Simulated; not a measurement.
Computed with an electronic-structure code on PBE0-D4/def2-TZVP structures; ΔE is electronic, products minus reactants. CCSD(T)/CBS is the MP2 limit (def2-TZVPP, def2-QZVPP) plus CCSD(T) − MP2 in def2-TZVPP, frozen cores. DFT in def2-TZVPP. For Ga, Se outer-core shells are correlated without core-valence functions, which leaves a few kJ/mol of doubt a bond. Scalar relativity is left out up to krypton. One conformer a species, not always the lowest.

Reaction (redistribution): `[CH3][Ga]([CH3])[SeH]` + `OC(O)(F)[SiH3]` → `OC(F)([SiH3])[SeH]` + `[CH3][Ga]([CH3])[OH]`

Is it downhill or uphill in electronic energy at CCSD(T)/CBS, and by how much? (Estimate.)

The program gave: Uphill: ΔE = +0.62 eV.

What do these levels give: r2SCAN, MP2/def2-TZVPP, SCS-MP2/def2-TZVPP, CCSD/def2-TZVPP, HF/CBS(def2), CCSD/CBS(def2)? (An estimate is asked.)

The program gave: r2SCAN 0.69, MP2/def2-TZVPP 0.60, SCS-MP2/def2-TZVPP 0.60, CCSD/def2-TZVPP 0.70, HF/CBS(def2) 0.93, CCSD/CBS(def2) 0.66 eV.

Largest T1 diagnostic among the species: 0.013.

From PBE to PBE0 (25 % exact exchange), in def2-TZVPP and without D4, ΔE moves by +0.12 eV. In def2-TZVPP, CCSD(T) changes the Hartree–Fock value by −0.30 eV (the triples alone add −0.04 eV) and MP2 changes it by −0.35 eV.

Wall times of runs on species here (10 to 11 atoms): PBE0-D4/def2-TZVPP single point (4 runs), 2.1 to 4.3 s each; CCSD(T)/def2-TZVPP single point (4 runs), 1.8 to 5.6 min each. They ran on 4 threads of Arm Neoverse V2 or virtual AMD Turin (where recorded). Some hosts were shared, and the program was a development build.
